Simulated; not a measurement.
Relaxation of [H3O4Si]− (intended: bonds 3 H–O, 4 O–Si; torsions set: O3-Si2-O4-H7 = 90 deg, O3-Si2-O5-H8 = 120 deg). Method: PBE0/def2-TZVPD, restricted.

Input:
```yaml
crystal:
  periodic: [false, false, false]
  atoms:
    - { symbol: O, position_ang: [-1.4913, 0.7665, 0.7815] }
    - { symbol: Si, position_ang: [-0.245, 0.0238, 0.2594] }
    - { symbol: O, position_ang: [-0.5456, -1.3026, -0.7346] }
    - { symbol: O, position_ang: [0.8428, 0.9119, -0.6663] }
    - { symbol: O, position_ang: [0.7745, -0.6266, 1.4332] }
    - { symbol: H, position_ang: [-1.3089, -1.1264, -1.2764] }
    - { symbol: H, position_ang: [0.3664, 1.5194, -1.2216] }
    - { symbol: H, position_ang: [1.6072, -0.1658, 1.4248] }
basis:
  gaussian: { orbitals: def2-TZVPD }
hamiltonian:
  xc: pbe0
total_charge: -1
magnetization:
  spin_polarized: false
relax:
  f_tol: 0.004
  max_steps: 150
  escape_saddle: false
```

Output:

```
[...]
these checks for a lower state are left out or cut short: starts, cluster_reference, orbital_swaps, neighbouring_geometries, increment
integrals: 0.16 GiB planned
1185 factors; their error is unknown
mean field: 1.42 GiB planned
mean field evaluation 192: about -16113.3047 eV, gradient 3.4e-1 eV
mean field -16113.30482375 eV, -592.1530302825 hartree, gradient 2.1e-5 eV, S^2 0.000000; 0 other end points of the search recorded, 0 dependent functions left out
the calculation of the forces begins
reference -16113.30486662 eV, -592.1530318579 hartree; 25, 25 occupied and 205, 205 virtual orbitals, 1185 factors
relax step  26: F+E_penalty+E_count = -16113.30482375 eV  Δ(F+E_penalty+E_count) = +9.146e-4 eV  max|allowed force component| = 2.463e-1 eV/Å  Δτ_max = 0.0922 Å  (30 SCF iters, rejected (line search))
these checks for a lower state are left out or cut short: starts, cluster_reference, orbital_swaps, neighbouring_geometries, increment
integrals: 0.16 GiB planned
1185 factors; their error is unknown
mean field: 1.42 GiB planned
mean field -16113.30764358 eV, -592.1531339095 hartree, gradient 1.9e-5 eV, S^2 0.000000; 0 other end points of the search recorded, 0 dependent functions left out
the calculation of the forces begins
reference -16113.30768650 eV, -592.1531354868 hartree; 25, 25 occupied and 205, 205 virtual orbitals, 1185 factors
relax step  27: F+E_penalty+E_count = -16113.30764358 eV  Δ(F+E_penalty+E_count) = -1.905e-3 eV  max|allowed force component| = 2.991e-2 eV/Å  Δτ_max = 0.0461 Å  (31 SCF iters, accepted)
these checks for a lower state are left out or cut short: starts, cluster_reference, orbital_swaps, neighbouring_geometries, increment
integrals: 0.16 GiB planned
1185 factors; their error is unknown
mean field: 1.42 GiB planned
mean field -16113.30894369 eV, -592.1531816876 hartree, gradient 2.0e-5 eV, S^2 0.000000; 0 other end points of the search recorded, 0 dependent functions left out
the calculation of the forces begins
reference -16113.30898660 eV, -592.1531832646 hartree; 25, 25 occupied and 205, 205 virtual orbitals, 1185 factors
relax step  28: F+E_penalty+E_count = -16113.30894369 eV  Δ(F+E_penalty+E_count) = -1.300e-3 eV  max|allowed force component| = 5.575e-2 eV/Å  Δτ_max = 0.1000 Å  (31 SCF iters, accepted)
these checks for a lower state are left out or cut short: starts, cluster_reference, orbital_swaps, neighbouring_geometries, increment
integrals: 0.16 GiB planned
1185 factors; their error is unknown
mean field: 1.42 GiB planned
mean field -16113.31016367 eV, -592.1532265210 hartree, gradient 2.0e-5 eV, S^2 0.000000; 0 other end points of the search recorded, 0 dependent functions left out
the calculation of the forces begins
reference -16113.31020659 eV, -592.1532280982 hartree; 25, 25 occupied and 205, 205 virtual orbitals, 1185 factors
relax step  29: F+E_penalty+E_count = -16113.31016367 eV  Δ(F+E_penalty+E_count) = -1.220e-3 eV  max|allowed force component| = 4.623e-2 eV/Å  Δτ_max = 0.0596 Å  (31 SCF iters, accepted)
these checks for a lower state are left out or cut short: starts, cluster_reference, orbital_swaps, neighbouring_geometries, increment
integrals: 0.16 GiB planned
1185 factors; their error is unknown
mean field: 1.42 GiB planned
mean field evaluation 224: about -16113.3032 eV, gradient 2.0e-5 eV
mean field -16113.30320307 eV, -592.1529707237 hartree, gradient 2.0e-5 eV, S^2 0.000000; 0 other end points of the search recorded, 0 dependent functions left out
the calculation of the forces begins
reference -16113.30324602 eV, -592.1529723021 hartree; 25, 25 occupied and 205, 205 virtual orbitals, 1185 factors
relax step  30: F+E_penalty+E_count = -16113.30320307 eV  Δ(F+E_penalty+E_count) = +6.961e-3 eV  max|allowed force component| = 6.935e-1 eV/Å  Δτ_max = 0.0990 Å  (30 SCF iters, rejected (line search))
these checks for a lower state are left out or cut short: starts, cluster_reference, orbital_swaps, neighbouring_geometries, increment
integrals: 0.16 GiB planned
1185 factors; their error is unknown
mean field: 1.42 GiB planned
mean field -16113.31069076 eV, -592.1532458911 hartree, gradient 1.9e-5 eV, S^2 0.000000; 0 other end points of the search recorded, 0 dependent functions left out
the calculation of the forces begins
reference -16113.31073368 eV, -592.1532474686 hartree; 25, 25 occupied and 205, 205 virtual orbitals, 1185 factors
relax step  31: F+E_penalty+E_count = -16113.31069076 eV  Δ(F+E_penalty+E_count) = -5.271e-4 eV  max|allowed force component| = 3.722e-3 eV/Å  Δτ_max = 0.0347 Å  (32 SCF iters, accepted)
these checks for a lower state are left out or cut short: starts, cluster_reference, orbital_swaps, neighbouring_geometries, increment
integrals: 0.16 GiB planned
1185 factors; their error is unknown
mean field: 1.42 GiB planned
mean field -16113.31074292 eV, -592.1532478081 hartree, gradient 1.8e-5 eV, S^2 0.000000; 0 other end points of the search recorded, 0 dependent functions left out
the calculation of the forces begins
reference -16113.31078585 eV, -592.1532493857 hartree; 25, 25 occupied and 205, 205 virtual orbitals, 1185 factors
relax step  32: F+E_penalty+E_count = -16113.31074292 eV  Δ(F+E_penalty+E_count) = -5.216e-5 eV  max|allowed force component| = 4.789e-2 eV/Å  Δτ_max = 0.0238 Å  (31 SCF iters, accepted)
these checks for a lower state are left out or cut short: starts, cluster_reference, orbital_swaps, neighbouring_geometries, increment
integrals: 0.16 GiB planned
1185 factors; their error is unknown
mean field: 1.42 GiB planned
mean field -16113.31062427 eV, -592.1532434478 hartree, gradient 1.8e-5 eV, S^2 0.000000; 0 other end points of the search recorded, 0 dependent functions left out
the calculation of the forces begins
reference -16113.31066721 eV, -592.1532450257 hartree; 25, 25 occupied and 205, 205 virtual orbitals, 1185 factors
relax step  33: F+E_penalty+E_count = -16113.31062427 eV  Δ(F+E_penalty+E_count) = +1.186e-4 eV  max|allowed force component| = 8.289e-2 eV/Å  Δτ_max = 0.0027 Å  (33 SCF iters, rejected (line search))
these checks for a lower state are left out or cut short: starts, cluster_reference, orbital_swaps, neighbouring_geometries, increment
integrals: 0.16 GiB planned
1185 factors; their error is unknown
mean field: 1.42 GiB planned
mean field -16113.31077394 eV, -592.1532489480 hartree, gradient 1.8e-5 eV, S^2 0.000000; 0 other end points of the search recorded, 0 dependent functions left out
the calculation of the forces begins
reference -16113.31081687 eV, -592.1532505257 hartree; 25, 25 occupied and 205, 205 virtual orbitals, 1185 factors
relax step  34: F+E_penalty+E_count = -16113.31077394 eV  Δ(F+E_penalty+E_count) = -3.102e-5 eV  max|allowed force component| = 1.961e-2 eV/Å  Δτ_max = 0.0013 Å  (33 SCF iters, accepted)
these checks for a lower state are left out or cut short: starts, cluster_reference, orbital_swaps, neighbouring_geometries, increment
integrals: 0.16 GiB planned
1185 factors; their error is unknown
mean field: 1.42 GiB planned
mean field evaluation 256: about -16113.3108 eV, gradient 7.5e-5 eV
mean field -16113.31078155 eV, -592.1532492277 hartree, gradient 1.8e-5 eV, S^2 0.000000; 0 other end points of the search recorded, 0 dependent functions left out
the calculation of the forces begins
reference -16113.31082448 eV, -592.1532508054 hartree; 25, 25 occupied and 205, 205 virtual orbitals, 1185 factors
relax step  35: F+E_penalty+E_count = -16113.31078155 eV  Δ(F+E_penalty+E_count) = -7.611e-6 eV  max|allowed force component| = 4.889e-4 eV/Å  Δτ_max = 0.0024 Å  (34 SCF iters, accepted)
integrals: 0.16 GiB planned
1185 factors; their error is unknown
mean field: 1.42 GiB planned
mean field -16113.31078155 eV, -592.1532492277 hartree, gradient 1.8e-5 eV, S^2 0.000000; 1 other end points of the search recorded, 0 dependent functions left out
the calculation of the forces begins
reference -16113.31082448 eV, -592.1532508054 hartree; 25, 25 occupied and 205, 205 virtual orbitals, 1185 factors
Total energy: -16113.31082448 eV, -592.1532508054 hartree
Atom 0 at    -1.217725     0.808843     0.760062 Å, force     0.000267    -0.000489    -0.000286 eV/Å
Atom 1 at    -0.066520     0.043822     0.041445 Å, force     0.000160     0.000159    -0.000198 eV/Å
Atom 2 at    -0.559584    -1.221369    -0.955407 Å, force    -0.000051     0.000283     0.000191 eV/Å
Atom 3 at     0.892751     0.983938    -0.975230 Å, force    -0.000194     0.000323    -0.000252 eV/Å
Atom 4 at     1.056007    -0.686526     1.063215 Å, force     0.000137    -0.000443     0.000273 eV/Å
Atom 5 at    -1.460526    -1.436098    -0.707619 Å, force    -0.000217    -0.000077     0.000140 eV/Å
Atom 6 at     0.403845     1.789387    -1.152552 Å, force     0.000058     0.000239    -0.000235 eV/Å
Atom 7 at     0.951852    -0.281797     1.926085 Å, force    -0.000161     0.000005     0.000368 eV/Å
Dipole moment:     0.133485    -0.088096    -0.083054 e Å
```

Vibrations at the relaxed geometry, end of the output:

```
Total energy: -16113.31083220 eV, -592.1532510891 hartree
Atom 0 at    -1.217725     0.808843     0.760062 Å, force     0.000227    -0.000537    -0.000329 eV/Å
Atom 1 at    -0.066520     0.043822     0.041445 Å, force     0.000167     0.000318    -0.000056 eV/Å
Atom 2 at    -0.559584    -1.221369    -0.955407 Å, force    -0.000127     0.000209     0.000051 eV/Å
Atom 3 at     0.892751     0.983938    -0.975230 Å, force    -0.000155     0.000327    -0.000264 eV/Å
Atom 4 at     1.056007    -0.686526     1.063215 Å, force     0.000238    -0.000568     0.000333 eV/Å
Atom 5 at    -1.460526    -1.436098    -0.707619 Å, force    -0.000181    -0.000023     0.000184 eV/Å
Atom 6 at     0.403845     1.789387    -1.152552 Å, force     0.000025     0.000201    -0.000236 eV/Å
Atom 7 at     0.951852    -0.281797     1.926085 Å, force    -0.000194     0.000071     0.000318 eV/Å
Dipole moment:     0.133484    -0.088096    -0.083058 e Å
Vibrations: 129.74 131.26 148.62 310.01 310.09 354.10 392.39 392.46 723.16 813.20 813.29 902.41 902.61 929.89 1138.81 3915.41 3915.51 3915.93 cm⁻¹, zero-point energy 1.248452 eV
```

Outcome: the intended bonds are there; minimum. Bonds are judged by distance (1.2 times the sum of covalent radii, 1.32 for bridging hydrogen, 1.5 where pieces are held stiffly; atoms across a flat four-ring of two O, N, S or halogen bridges, and doubly bridged s-block atoms, are not joined).
